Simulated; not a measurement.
Species: the actinium ion Ac3+. Configuration: [Rn].

Calculated with a radial shooting solver on a logarithmic mesh with Libxc functionals: Dirac Kohn-Sham, PBE, spin-unpolarised, spherical densities, point nucleus; speed of light set to 171.295 atomic units (1.25 times the physical value, a model run).

Energy parts (hartree):
part                       energy
total                 -24922.3608
kinetic                27688.5664
electron-nucleus      -61624.4596
Hartree                 9446.9796
exchange-correlation    -433.4473

Orbitals (lengths in bohr, moments of r in powers of bohr; <r^-3> diverges for s and p1/2; r(max) is where P^2 peaks):
orbital  occ.  eigenvalue (hartree)   <1/r>    r(max)  <r^-3>      <r>  small-component weight
1s1/2       2             -3724.725   103.4  0.009653       -  0.01537                7.18e-02
2s1/2       2             -668.7652   25.33   0.05490       -  0.06395                1.65e-02
2p1/2       2             -645.0177   25.31   0.04084       -  0.05284                1.66e-02
2p3/2       4             -577.3619   21.58   0.04600   28970  0.05884                1.51e-02
3s1/2       2             -167.2133   9.530    0.1522       -   0.1636                5.67e-03
3p1/2       2             -156.1364   9.459    0.1419       -   0.1545                5.64e-03
3p3/2       4             -140.7920   8.475    0.1521    6865   0.1652                5.21e-03
3d3/2       4             -121.8715   8.395    0.1179    1227   0.1430                5.15e-03
3d5/2       6             -118.3047   8.153    0.1208    1054   0.1463                5.03e-03
4s1/2       2             -41.93965   4.162    0.3371       -   0.3548                2.01e-03
4p1/2       2             -36.95920   4.065    0.3338       -   0.3543                1.95e-03
4p3/2       4             -33.05055   3.721    0.3540    1760   0.3759                1.79e-03
4d3/2       4             -24.55686   3.547    0.3424   290.4   0.3743                1.66e-03
4d5/2       6             -23.73825   3.462    0.3486   245.3   0.3812                1.61e-03
4f5/2       6             -12.40043   3.189    0.2992   59.76   0.3743                1.40e-03
4f7/2       8             -12.18636   3.156    0.3020   57.43   0.3778                1.38e-03
5s1/2       2              -9.58816   1.850    0.7072       -   0.7489                6.16e-04
5p1/2       2              -7.71972   1.746    0.7316       -   0.7842                5.60e-04
5p3/2       4              -6.84178   1.618    0.7748   394.6   0.8321                5.07e-04
5d3/2       4              -3.92438   1.396    0.8470   52.34   0.9457                3.92e-04
5d5/2       6              -3.77883   1.365    0.8622   43.85   0.9640                3.79e-04
6s1/2       2              -2.13269  0.7839     1.533       -    1.665                1.45e-04
6p1/2       2              -1.60987  0.6960     1.683       -    1.858                1.16e-04
6p3/2       4              -1.46396  0.6472     1.792   65.01    1.979                1.03e-04

The highest occupied level is 6p3/2 at -39.836 eV. The density falls to 0.001 e/bohr^3 at r = 3.72 bohr.

Run on one thread of a shared host, so times are rough (Arm Neoverse V2): 0.17 s of CPU time, 0.17 s wall, 14 iterations on 2546 mesh points.
